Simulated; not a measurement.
Molecular dynamics of H13C20N

input.yaml

```yaml
accuracy: low
crystal:
  lattice:
    - [5.048742, 0.0, 0.0]
    - [0.0, 5.048742, 0.0]
    - [0.0, 0.0, 20.135561]
  atoms:
    - { symbol: H, position: [0.4277868, 0.0, 0.0496634] }
    - { symbol: H, position: [0.0722132, 0.0, 0.0496634] }
    - { symbol: H, position: [0.9277868, 0.0, 0.0496634] }
    - { symbol: H, position: [0.5722132, 0.0, 0.0496634] }
    - { symbol: H, position: [0.4277868, 0.5, 0.0496634] }
    - { symbol: H, position: [0.0722132, 0.5, 0.0496634] }
    - { symbol: H, position: [0.9277868, 0.5, 0.0496634] }
    - { symbol: H, position: [0.5722132, 0.5, 0.0496634] }
    - { symbol: C, position: [0.25, 0.0, 0.0811847] }
    - { symbol: C, position: [0.75, 0.0, 0.0811847] }
    - { symbol: C, position: [0.25, 0.5, 0.0811847] }
    - { symbol: C, position: [0.75, 0.5, 0.0811847] }
    - { symbol: C, position: [0.25, 0.25, 0.1255093] }
    - { symbol: C, position: [0.75, 0.25, 0.1255093] }
    - { symbol: C, position: [0.25, 0.75, 0.1255093] }
    - { symbol: C, position: [0.75, 0.75, 0.1255093] }
    - { symbol: C, position: [0.0, 0.25, 0.1698339] }
    - { symbol: C, position: [0.5, 0.25, 0.1698339] }
    - { symbol: C, position: [0.0, 0.75, 0.1698339] }
    - { symbol: C, position: [0.5, 0.75, 0.1698339] }
    - { symbol: C, position: [0.0, 0.0, 0.2141584] }
    - { symbol: C, position: [0.5, 0.0, 0.2141584] }
    - { symbol: C, position: [0.0, 0.5, 0.2141584] }
    - { symbol: C, position: [0.5, 0.5, 0.2141584] }
    - { symbol: C, position: [0.25, 0.0969069, 0.2535167] }
    - { symbol: C, position: [0.75, 0.0969069, 0.2535167] }
    - { symbol: C, position: [0.25, 0.4030931, 0.2535167] }
    - { symbol: C, position: [0.75, 0.4030931, 0.2535167] }
    - { symbol: H, position: [0.75, 0.0208818, 0.3047127] }
    - { symbol: H, position: [0.25, 0.4791182, 0.3047127] }
    - { symbol: H, position: [0.75, 0.4791182, 0.3047127] }
    - { symbol: "N", position: [0.2452009, 0.4610676, 0.4715837] }
    - { symbol: H, position: [0.1299144, 0.5697741, 0.5013817] }
    - { symbol: H, position: [0.3604873, 0.352361, 0.5013817] }
basis:
  ecutwfc: 500.0
kpoints:
  mp_grid: { grid: [2, 2, 1] }
hamiltonian:
  xc: r2scan
  pseudopotentials: { kind: paw, paw: { folder: soft_1 } }
scf:
  occupations: { method: fermi_dirac, width: 0.02 }
  lower_state_search: "off"
  max_iter: 96
md:
  timestep: 5.0
  n_steps: 50
  ensemble: nve
  initial_velocities: zero
  seed: 640323
  initial_site_velocities:
    - { site: 31, velocity: [0.0, 0.0, -0.010974] }
    - { site: 32, velocity: [0.0, 0.0, -0.010974] }
    - { site: 33, velocity: [0.0, 0.0, -0.010974] }
  constraints: [{ sites: [0, 1, 2, 3, 4, 5, 6, 7, 8, 9, 10, 11, 12, 13, 14, 15] }]
```

Run as:

```bash
$ dft run input.yaml --threads 2 --pin off --max-ram 5120MiB --backend cpu --events-out ev --progress --plain --runs-dir out
```

It starts from an unrelaxed structure (largest force component 9.09 eV/Å).

Output, in part (step lines):

```
md step     0: t =     0.00 fs  T =    43.0 K  F+E_penalty+E_count = -5604.20025158 eV  E_kin = 0.099996 eV  conserved = -5604.10025562 eV  (22 SCF iters)
md step     1: t =     5.00 fs  T =   512.4 K  F+E_penalty+E_count = -5604.86331389 eV  E_kin = 1.192219 eV  conserved = -5603.67109493 eV  (22 SCF iters)
md step     2: t =    10.00 fs  T = 807108.5 K  F+E_penalty+E_count = -5556.01286803 eV  E_kin = 1877.883262 eV  conserved = -3678.12960568 eV  (26 SCF iters)
md step     3: t =    15.00 fs  T = 43028998.1 K  F+E_penalty+E_count = -4821.91156528 eV  E_kin = 100114.708469 eV  conserved = 95292.79690325 eV  (27 SCF iters)
md step     4: t =    20.00 fs  T = 170540814.7 K  F+E_penalty+E_count = -5199.99583463 eV  E_kin = 396793.899412 eV  conserved = 391593.90357741 eV  (33 SCF iters)
md step     5: t =    25.00 fs  T = 192777839.3 K  F+E_penalty+E_count = -5534.38560200 eV  E_kin = 448532.339430 eV  conserved = 442997.95382799 eV  (29 SCF iters)
md step     6: t =    30.00 fs  T = 179580997.5 K  F+E_penalty+E_count = -5230.44077827 eV  E_kin = 417827.511831 eV  conserved = 412597.07105257 eV  (24 SCF iters)
md step     7: t =    35.00 fs  T = 183380078.9 K  F+E_penalty+E_count = -5331.34831458 eV  E_kin = 426666.758364 eV  conserved = 421335.41004950 eV  (34 SCF iters)
md step     8: t =    40.00 fs  T = 201260831.2 K  F+E_penalty+E_count = -5392.93535130 eV  E_kin = 468269.546945 eV  conserved = 462876.61159322 eV  (22 SCF iters)
md step     9: t =    45.00 fs  T = 203202376.3 K  F+E_penalty+E_count = -5463.90597707 eV  E_kin = 472786.901025 eV  conserved = 467322.99504757 eV  (37 SCF iters)
md step    10: t =    50.00 fs  T = 247269246.5 K  F+E_penalty+E_count = -4933.17854177 eV  E_kin = 575316.405793 eV  conserved = 570383.22725140 eV  (22 SCF iters)
md step    11: t =    55.00 fs  T = 310849550.1 K  F+E_penalty+E_count = -5400.80439677 eV  E_kin = 723247.425265 eV  conserved = 717846.62086826 eV  (20 SCF iters)
md step    12: t =    60.00 fs  T = 313510502.6 K  F+E_penalty+E_count = -5413.65376175 eV  E_kin = 729438.610237 eV  conserved = 724024.95647505 eV  (24 SCF iters)
md step    13: t =    65.00 fs  T = 310639006.4 K  F+E_penalty+E_count = -5471.86825072 eV  E_kin = 722757.557365 eV  conserved = 717285.68911449 eV  (30 SCF iters)
md step    14: t =    70.00 fs  T = 308285029.7 K  F+E_penalty+E_count = -5491.46608297 eV  E_kin = 717280.606893 eV  conserved = 711789.14080995 eV  (16 SCF iters)
md step    15: t =    75.00 fs  T = 308617973.4 K  F+E_penalty+E_count = -5489.11347982 eV  E_kin = 718055.260393 eV  conserved = 712566.14691320 eV  (21 SCF iters)
md step    16: t =    80.00 fs  T = 308992542.7 K  F+E_penalty+E_count = -5527.66458118 eV  E_kin = 718926.763277 eV  conserved = 713399.09869610 eV  (16 SCF iters)
md step    17: t =    85.00 fs  T = 307494844.2 K  F+E_penalty+E_count = -5516.37959180 eV  E_kin = 715442.098149 eV  conserved = 709925.71855751 eV  (30 SCF iters)
md step    18: t =    90.00 fs  T = 310960714.7 K  F+E_penalty+E_count = -5389.26651537 eV  E_kin = 723506.069586 eV  conserved = 718116.80307097 eV  (24 SCF iters)
md step    19: t =    95.00 fs  T = 320187687.1 K  F+E_penalty+E_count = -5472.16866078 eV  E_kin = 744974.281593 eV  conserved = 739502.11293193 eV  (40 SCF iters)
md step    20: t =   100.00 fs  T = 324494464.3 K  F+E_penalty+E_count = -5443.41455749 eV  E_kin = 754994.773910 eV  conserved = 749551.35935254 eV  (27 SCF iters)
md step    21: t =   105.00 fs  T = 330214741.0 K  F+E_penalty+E_count = -5379.54212075 eV  E_kin = 768304.027275 eV  conserved = 762924.48515398 eV  (22 SCF iters)
md step    22: t =   110.00 fs  T = 332444551.1 K  F+E_penalty+E_count = -5379.70510720 eV  E_kin = 773492.081761 eV  conserved = 768112.37665394 eV  (35 SCF iters)
md step    23: t =   115.00 fs  T = 325684432.2 K  F+E_penalty+E_count = -5251.39600915 eV  E_kin = 757763.448466 eV  conserved = 752512.05245647 eV  (37 SCF iters)
md step    24: t =   120.00 fs  T = 323068228.2 K  F+E_penalty+E_count = -5258.79707027 eV  E_kin = 751676.379089 eV  conserved = 746417.58201880 eV  (24 SCF iters)
md step    25: t =   125.00 fs  T = 329306819.1 K  F+E_penalty+E_count = -5441.87237930 eV  E_kin = 766191.583488 eV  conserved = 760749.71110840 eV  (16 SCF iters)
md step    26: t =   130.00 fs  T = 330537002.0 K  F+E_penalty+E_count = -5477.82939045 eV  E_kin = 769053.825510 eV  conserved = 763575.99611910 eV  (31 SCF iters)
md step    27: t =   135.00 fs  T = 331439661.2 K  F+E_penalty+E_count = -5495.41721755 eV  E_kin = 771154.024547 eV  conserved = 765658.60732943 eV  (21 SCF iters)
md step    28: t =   140.00 fs  T = 335220509.6 K  F+E_penalty+E_count = -5265.24775387 eV  E_kin = 779950.848828 eV  conserved = 774685.60107410 eV  (32 SCF iters)
md step    29: t =   145.00 fs  T = 340004715.5 K  F+E_penalty+E_count = -5259.56318969 eV  E_kin = 791082.164923 eV  conserved = 785822.60173299 eV  (38 SCF iters)
md step    30: t =   150.00 fs  T = 331428415.6 K  F+E_penalty+E_count = -5440.63161927 eV  E_kin = 771127.859679 eV  conserved = 765687.22805974 eV  (22 SCF iters)
```

The calculation hadn't finished when its time ran out. The conserved energy changed by up to 2.3e+07 meV per atom, so the integration failed: the time step of 5 fs is too long for the fastest motions that this run met, and the later frames carry no physical meaning.

Mean squared displacements from the first frame to the last: H 2373702.64 Å², C 419341.32 Å², N 6415257.66 Å².

Last frame:

```xyz
34
Lattice="5.0487 0.0000 0.0000 0.0000 5.0487 0.0000 0.0000 0.0000 20.1356" Properties=species:S:1:pos:R:3
H 2.160 0.000 1.000
H 0.365 0.000 1.000
H 4.684 0.000 1.000
H 2.889 0.000 1.000
H 2.160 2.524 1.000
H 0.365 2.524 1.000
H 4.684 2.524 1.000
H 2.889 2.524 1.000
C 1.262 0.000 1.635
C 3.787 0.000 1.635
C 1.262 2.524 1.635
C 3.787 2.524 1.635
C 1.262 1.262 2.527
C 3.787 1.262 2.527
C 1.262 3.787 2.527
C 3.787 3.787 2.527
C -205.074 234.245 444.603
C 332.296 1.261 -67.790
C -36.059 -34.975 -46.987
C 256.488 -157.836 109.509
C -141.297 -96.518 107.555
C 18.410 35.298 57.537
C 15.872 -25.660 -19.435
C 8.652 19.558 34.790
C -310.175 448.489 147.292
C -13.824 346.539 268.855
C 126.273 -2074.564 -1681.194
C -24.459 -367.199 112.377
H 155.464 -400.549 390.797
H -434.809 423.505 2928.849
H -207.673 884.413 561.301
N -737.876 1820.599 1610.389
H -150.181 -4056.703 -52.782
H 1180.039 -1559.709 -380.720
```

Time of the run: 84 min on 2 threads of Arm Neoverse V1, on a shared host, peak memory 1.7 GiB.
